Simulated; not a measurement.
Consider the ligand exchange at the Nb–C bond: `[CH3][Nb]([NH2])(=[O])[F]` + NH₃ → `[NH2][Nb]([NH2])(=[O])[F]` + CH₄.

Calculated with an electronic-structure code (gas phase, PBE0-D4/def2-TZVP geometries, no zero-point term in ΔE). CBS: MP2 limit from def2 TZ/QZ plus the TZ coupled-cluster correction, frozen cores. This one scheme is used for every species. Functionals use def2-TZVPP. B3LYP here is the variant with VWN-RPA as its local correlation; programs differ in this. HSE06 is defined as in plane-wave codes. Elements past krypton have def2 core potentials. For Nb outer-core shells are correlated without core-valence functions, which leaves a few kJ/mol of doubt a bond. Each species was taken in one conformer, which may not be the lowest.

```
             level  ΔE (kJ/mol)  difference from CCSD(T)/CBS
            PBE-D4       -102.5                         -2.8
         revPBE-D4       -103.2                         -3.5
         r2SCAN-D4       -105.8                         -6.1
            B97M-V       -105.3                         -5.6
           PBE0-D4       -101.6                         -1.9
          B3LYP-D4       -107.1                         -7.4
        r2SCANh-D4       -105.0                         -5.3
        r2SCAN0-D4       -104.0                         -4.3
          HSE06-D4       -101.4                         -1.7
          BHLYP-D4       -106.9                         -7.2
      CAM-B3LYP-D4       -108.7                         -9.0
           ωB97X-V       -104.4                         -4.7
            B2PLYP       -106.8                         -7.1
          PBE-QIDH       -102.6                         -2.9
               PBE       -102.6                         -2.9
            revPBE       -101.5                         -1.8
              BLYP       -107.9                         -8.2
            r2SCAN       -105.9                         -6.2
              PBE0       -101.7                         -2.0
             B3LYP       -107.2                         -7.5
           r2SCANh       -105.2                         -5.5
           r2SCAN0       -104.1                         -4.4
             HSE06       -101.5                         -1.8
             BHLYP       -107.4                         -7.7
         CAM-B3LYP       -109.0                         -9.3
           LC-ωPBE       -104.8                         -5.1
       HF/def2-SVP       -117.8                        -18.1
      MP2/def2-SVP       -117.7                        -18.0
     CCSD/def2-SVP       -114.4                        -14.7
  CCSD(T)/def2-SVP       -115.3                        -15.6
     HF/def2-TZVPP       -107.8                         -8.1
    MP2/def2-TZVPP       -103.3                         -3.6
SCS-MP2/def2-TZVPP       -103.8                         -4.1
   CCSD/def2-TZVPP       -100.5                         -0.8
CCSD(T)/def2-TZVPP       -100.8                         -1.1
     HF/def2-QZVPP       -107.3                         -7.6
    MP2/def2-QZVPP       -102.5                         -2.8
SCS-MP2/def2-QZVPP       -103.1                         -3.4
      HF/CBS(def2)       -107.2                         -7.5
    CCSD/CBS(def2)        -99.4                          0.3
       CCSD(T)/CBS        -99.7                            0
```

Largest T1 diagnostic among the species: 0.022, so the coupled-cluster value is less sure than usual.

At CCSD(T), def2-SVP lies −15.6 kJ/mol from the extrapolated value and def2-TZVPP −1.1 kJ/mol. Leaving LDA and LC-ωPBE aside and taking each functional with its dispersion term where it has one, the values spread over 7.4 kJ/mol, from CAM-B3LYP-D4 to HSE06-D4. In def2-TZVPP, CCSD(T) changes the Hartree–Fock value by +7.0 kJ/mol (the triples alone add −0.3 kJ/mol) and MP2 changes it by +4.5 kJ/mol.

CCSD(T)/CBS has its own doubt, a few kJ/mol and more with outer-core shells, so smaller differences from it don't rank the levels.

Wall-clock times of runs on species here (4 to 10 atoms): revPBE-D4/def2-TZVPP single point (4 runs), 0.25 to 2.4 s each; PBE-D4/def2-TZVPP single point (4 runs), 0.3 to 3 s each; r2SCAN0-D4/def2-TZVPP single point (4 runs), 0.5 to 6.5 s each; wB97X-V/def2-TZVPP single point (4 runs), 0.75 to 11 s each; PBE0-D4/def2-TZVP relaxation (4 runs), 0.85 to 32 s each; CCSD(T)/def2-TZVPP single point (4 runs), 0.55 s to 5.4 min each. They ran on 2 to 4 threads of various AMD EPYC and Arm Neoverse processors (where recorded). Some hosts were shared with other jobs. The program was a development build.
